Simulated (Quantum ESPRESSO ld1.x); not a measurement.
The run below uses ld1.x (Quantum ESPRESSO 7.5).

```
 &input
    zed=84.0,
    iswitch=1,
    rel=2,
    dft='PW91',
    config='[Hg]',
    rel_dist='energy',
    verbosity='high',
    lsmall=.true.,
    prefix='ld1',
    max_out_wfc=37,
    file_charge='ld1.rho',
 /
```

Command: `OMP_NUM_THREADS=1 ld1.x < ld1.in > ld1.out`

It prints (banner and zero overlaps left out):

```
     Program LD1 v.7.5 starts

     --------------------------- All-electron run ----------------------------

     dirac relativistic calculation

     atomic number is 84.00
     dft =PW91   lsd =0 sic =0 latt =0  beta=0.20 tr2=1.0E-14
     Exchange-correlation= PW91
                           (   1   4   2   2   0   0   0)
     mesh =2131 r(mesh) = 100.40211 a.u. xmin = -8.00 dx = 0.00800
     1 Ry =  13.60569312 eV, c = 137.03599908

     n l j   nl                  e(Ry)          e(Ha)          e(eV)
     Spin orbit split results
     1 0 0.5 1S 1( 2.00)   -6847.359863988   -3423.679931994 -93163.0770121
     2 0 0.5 2S 1( 2.00)   -1237.136384722    -618.568192361 -16832.0980018
     2 1 0.5 2P 1( 2.00)   -1189.134248419    -594.567124210 -16178.9956660
     2 1 1.5 2P 1( 4.00)   -1008.497579929    -504.248789965 -13721.3085878
     3 0 0.5 3S 1( 2.00)    -302.490175797    -151.245087899  -4115.5885046
     3 1 0.5 3P 1( 2.00)    -280.812579773    -140.406289887  -3820.6497855
     3 1 1.5 3P 1( 4.00)    -240.227485976    -120.113742988  -3268.4614539
     4 0 0.5 4S 1( 2.00)     -72.655497536     -36.327748768   -988.5284032
     4 1 0.5 4P 1( 2.00)     -63.192722075     -31.596361037   -859.7807842
     4 1 1.5 4P 1( 4.00)     -53.121431684     -26.560715842   -722.7538977
     3 2 1.5 3D 1( 4.00)    -204.896255493    -102.448127747  -2787.7555743
     3 2 2.5 3D 1( 6.00)    -196.329136788     -98.164568394  -2671.1939862
     5 0 0.5 5S 1( 2.00)     -15.598634393      -7.799317196   -212.2302327
     5 1 0.5 5P 1( 2.00)     -12.266655417      -6.133327708   -166.8963492
     5 1 1.5 5P 1( 4.00)     -10.264180131      -5.132090066   -139.6512850
     4 2 1.5 4D 1( 4.00)     -37.779598496     -18.889799248   -514.0176234
     4 2 2.5 4D 1( 6.00)     -35.901014828     -17.950507414   -488.4581906
     6 0 0.5 6S 1( 2.00)      -3.964065982      -1.982032991    -53.9338653
     5 2 1.5 5D 1( 4.00)      -5.556814724      -2.778407362    -75.6043159
     5 2 2.5 5D 1( 6.00)      -5.297443845      -2.648721922    -72.0753953
     4 3 2.5 4F 1( 6.00)     -15.947768330      -7.973884165   -216.9804419
     4 3 3.5 4F 1( 8.00)     -15.508118276      -7.754059138   -210.9986982
     Averaged results
     1 0     1S 1( 2.00)   -6847.359863988   -3423.679931994 -93163.0770121
     2 0     2S 1( 2.00)   -1237.136384722    -618.568192361 -16832.0980018
     2 1     2P 1( 6.00)   -1068.709802759    -534.354901380 -14540.5376139
     3 0     3S 1( 2.00)    -302.490175797    -151.245087899  -4115.5885046
     3 1     3P 1( 6.00)    -253.755850575    -126.877925287  -3452.5242311
     4 0     4S 1( 2.00)     -72.655497536     -36.327748768   -988.5284032
     4 1     4P 1( 6.00)     -56.478528481     -28.239264240   -768.4295265
     3 2     3D 1(10.00)    -199.755984270     -99.877992135  -2717.8186215
     5 0     5S 1( 2.00)     -15.598634393      -7.799317196   -212.2302327
     5 1     5P 1( 6.00)     -10.931671893      -5.465835946   -148.7329731
     4 2     4D 1(10.00)     -36.652448295     -18.326224148   -498.6819637
     6 0     6S 1( 2.00)      -3.964065982      -1.982032991    -53.9338653
     5 2     5D 1(10.00)      -5.401192196      -2.700596098    -73.4869635
     4 3     4F 1(14.00)     -15.696539727      -7.848269864   -213.5623026

     final scf error:  9.5E-15 reached in  38 iterations

     Etot =  -44493.050025 Ry,  -22246.525012 Ha, -605358.784740 eV

     Ekin =   52299.956743 Ry,   26149.978372 Ha,  711577.161797 eV
     Encl = -112785.716647 Ry,  -56392.858323 Ha,-1534527.849353 eV
     Eh   =   16808.543731 Ry,    8404.271866 Ha,  228691.887853 eV
     Exc  =    -815.833853 Ry,    -407.916926 Ha,  -11099.985037 eV

     normalization and overlap integrals

     s(1S/1S) =  1.000000  <r> =   0.0155  <r2> =    0.0003  r(max) =   0.0094
     LC norm =  0.89654506 + SC norm =  0.10345494 =  1.00000000
     s(2S/2S) =  1.000000  <r> =   0.0646  <r2> =    0.0050  r(max) =   0.0553
     LC norm =  0.97604259 + SC norm =  0.02395741 =  1.00000000
     s(2P/2P) =  1.000000  <r> =   0.0529  <r2> =    0.0035  r(max) =   0.0408
     LC norm =  0.97595049 + SC norm =  0.02404951 =  1.00000000
     s(2P/2P) =  1.000000  <r> =   0.0621  <r2> =    0.0047  r(max) =   0.0483
     LC norm =  0.97900314 + SC norm =  0.02099686 =  1.00000000
     s(3S/3S) =  1.000000  <r> =   0.1681  <r2> =    0.0325  r(max) =   0.1565
     LC norm =  0.99190516 + SC norm =  0.00809484 =  1.00000000
     s(3P/3P) =  1.000000  <r> =   0.1587  <r2> =    0.0294  r(max) =   0.1456
     LC norm =  0.99195960 + SC norm =  0.00804040 =  1.00000000
     s(3P/3P) =  1.000000  <r> =   0.1754  <r2> =    0.0357  r(max) =   0.1616
     LC norm =  0.99284960 + SC norm =  0.00715040 =  1.00000000
     s(4S/4S) =  1.000000  <r> =   0.3698  <r2> =    0.1545  r(max) =   0.3511
     LC norm =  0.99718068 + SC norm =  0.00281932 =  1.00000000
     s(4P/4P) =  1.000000  <r> =   0.3704  <r2> =    0.1562  r(max) =   0.3483
     LC norm =  0.99727902 + SC norm =  0.00272098 =  1.00000000
     s(4P/4P) =  1.000000  <r> =   0.4052  <r2> =    0.1866  r(max) =   0.3803
     LC norm =  0.99762234 + SC norm =  0.00237766 =  1.00000000
     s(3D/3D) =  1.000000  <r> =   0.1521  <r2> =    0.0272  r(max) =   0.1251
     LC norm =  0.99296028 + SC norm =  0.00703972 =  1.00000000
     s(3D/3D) =  1.000000  <r> =   0.1571  <r2> =    0.0288  r(max) =   0.1291
     LC norm =  0.99319476 + SC norm =  0.00680524 =  1.00000000
     s(5S/5S) =  1.000000  <r> =   0.8094  <r2> =    0.7336  r(max) =   0.7506
     LC norm =  0.99920863 + SC norm =  0.00079137 =  1.00000000
     s(5P/5P) =  1.000000  <r> =   0.8584  <r2> =    0.8295  r(max) =   0.7876
     LC norm =  0.99929717 + SC norm =  0.00070283 =  1.00000000
     s(5P/5P) =  1.000000  <r> =   0.9451  <r2> =    1.0053  r(max) =   0.8600
     LC norm =  0.99940674 + SC norm =  0.00059326 =  1.00000000
     s(4D/4D) =  1.000000  <r> =   0.4079  <r2> =    0.1921  r(max) =   0.3683
     LC norm =  0.99782574 + SC norm =  0.00217426 =  1.00000000
     s(4D/4D) =  1.000000  <r> =   0.4189  <r2> =    0.2024  r(max) =   0.3803
     LC norm =  0.99791294 + SC norm =  0.00208706 =  1.00000000
     s(6S/6S) =  1.000000  <r> =   1.8842  <r2> =    3.9557  r(max) =   1.7249
     LC norm =  0.99983451 + SC norm =  0.00016549 =  1.00000000
     s(5D/5D) =  1.000000  <r> =   1.1362  <r2> =    1.4779  r(max) =   0.9774
     LC norm =  0.99958953 + SC norm =  0.00041047 =  1.00000000
     s(5D/5D) =  1.000000  <r> =   1.1720  <r2> =    1.5725  r(max) =   1.0092
     LC norm =  0.99961269 + SC norm =  0.00038731 =  1.00000000
     s(4F/4F) =  1.000000  <r> =   0.4260  <r2> =    0.2160  r(max) =   0.3319
     LC norm =  0.99826814 + SC norm =  0.00173186 =  1.00000000
     s(4F/4F) =  1.000000  <r> =   0.4320  <r2> =    0.2221  r(max) =   0.3373
     LC norm =  0.99830367 + SC norm =  0.00169633 =  1.00000000

     LC charge = 79.40779579 + SC charge =  0.59220421 = 80.00000000

     ------------------------ End of All-electron run ------------------------
```

Run on one thread of a shared host, so times are rough (Intel(R) Xeon(R) Processor @ 2.60GHz): 0.87 s of CPU time, 0.91 s wall, 38 iterations on 2131 mesh points.
